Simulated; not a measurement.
Q: The fermium ion Fm83+, 17 electrons, occupied as [Ne] 3s2 3p5 (the NIST ground configuration). Method: Dirac Kohn-Sham, LDA (Slater exchange, Perdew-Wang correlation), spin-unpolarised, spherical densities, finite nucleus; open shells fill j = l - 1/2 first; Fermi nuclear charge, rms radius 5.89 fm (estimated from 0.836 A^(1/3) + 0.57 fm); computed with a radial shooting solver on a logarithmic mesh with Libxc functionals.

Spin-orbit splittings of the eigenvalues, e(l+1/2) - e(l-1/2), with zeta = 2 splitting/(2l+1) and mean radii in bohr:

| shell | occ. | splitting (eV) | zeta (eV) | <r> j=l-1/2 | <r> j=l+1/2 |
|---|---|---|---|---|---|
| 2p | 6 | 5936 | 3957 | 0.03920 | 0.05029 |
| 3p | 5 | ? | ? | 0.1135 | 0.1305 |

Estimate the 3p splitting.

A: 1604 eV (zeta = 1070 eV).

Run time: the run behind this took 0.06 s of wall time on one thread (processor not recorded).
